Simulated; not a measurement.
Reactions of Cl₂F₂H₂Si₂, SMILES `F[SiH](F)[SiH](Cl)Cl`.

Gas-phase electronic energies from the program, PBE0-D4/def2-TZVP geometries. CCSD(T)/CBS adds triple-zeta CCSD(T) − MP2 to the extrapolated MP2 energy (def2 sets, frozen cores). This one scheme is used for every species. Functionals use def2-TZVPP. B3LYP here is the variant with VWN-RPA as its local correlation; programs differ in this. Elements past krypton have def2 core potentials. For Ge, I outer-core shells are correlated without core-valence functions, which leaves a few kJ/mol of doubt a bond. Scalar relativity is left out up to krypton. One conformer a species, not always the lowest.

| reaction | HF/CBS(def2) (eV) | ωB97X-V (eV) | B3LYP-D4 (eV) | MP2/CBS(def2) (eV) | CCSD(T)/CBS(def2) (eV) |
| --- | --- | --- | --- | --- | --- |
| `F[SiH](F)[SiH](Cl)Cl` + `CBF` → `F[SiH](Cl)Cl` + `CB[SiH](F)F` | 0.09 | 0.17 | 0.23 | 0.12 | 0.14 |
| `F[SiH](F)[SiH](Cl)Cl` + `C[SiH](F)CCl` → `F[SiH2][SiH](Cl)Cl` + `C[Si@H](F)[C@@H](F)Cl` | 2.59 | 2.41 | 2.42 | 2.65 | 2.54 |
| `F[SiH](F)[SiH](Cl)Cl` + `C=C=N` → `C=C=N[SiH](F)F` + `Cl[SiH2]Cl` | -1.28 | -0.97 | -0.96 | -1.12 | -1.01 |
| `F[SiH](F)[SiH](Cl)Cl` + GeH₄ → `F[SiH](F)[GeH3]` + `Cl[SiH2]Cl` | -0.26 | -0.21 | -0.18 | -0.26 | -0.24 |
| `F[SiH](F)[SiH](Cl)Cl` + `C[SiH3]` → `F[SiH](F)C[SiH3]` + `Cl[SiH2]Cl` | -0.45 | -0.35 | -0.29 | -0.44 | -0.39 |
| `F[SiH](F)[SiH](Cl)Cl` + HI → `Cl[SiH](Cl)I` + `F[SiH2]F` | -1.08 | -0.96 | -0.94 | -1.25 | -1.07 |
| `F[SiH](F)[SiH](Cl)Cl` + H₂ → `F[SiH](F)[SiH2]Cl` + HCl | 0.62 | 0.77 | 0.81 | 0.91 | 0.80 |
| `F[SiH](F)[SiH](Cl)Cl` + `C#C[SiH2]F` → `C#C[SiH](Cl)Cl` + `F[SiH2][SiH](F)F` | 0.11 | 0.09 | 0.12 | 0.09 | 0.10 |
| `F[SiH](F)[SiH](Cl)Cl` + `F[SiH2]O[SiH3]` → `F[SiH](F)[SiH3]` + `F[SiH2]O[SiH](Cl)Cl` | -0.28 | -0.31 | -0.28 | -0.29 | -0.31 |
| `F[SiH](F)[SiH](Cl)Cl` + `O[SiH](F)S[SiH2]Cl` → `O[SiH](F)[SiH](Cl)Cl` + `F[SiH](F)S[SiH2]Cl` | 0.03 | 0.00 | 0.00 | 0.00 | 0.00 |

Largest T1 diagnostic: 0.015, for `C=C=N`.

Wall-clock times of runs on species here (2 to 11 atoms): PBE0-D4/def2-TZVPP single point (29 runs), 0.05 to 8 s each on 2 to 4 threads, plus one NVIDIA H100 GPU for one of the runs; CCSD(T)/def2-TZVPP single point (29 runs), 0.1 s to 4.6 min each on 2 to 4 threads, plus one NVIDIA H100 GPU for one of the runs. They ran on various AMD EPYC, Arm Neoverse and Intel Xeon processors (where recorded). Some hosts and some GPUs were shared, so the times are rough. The program was a development build.
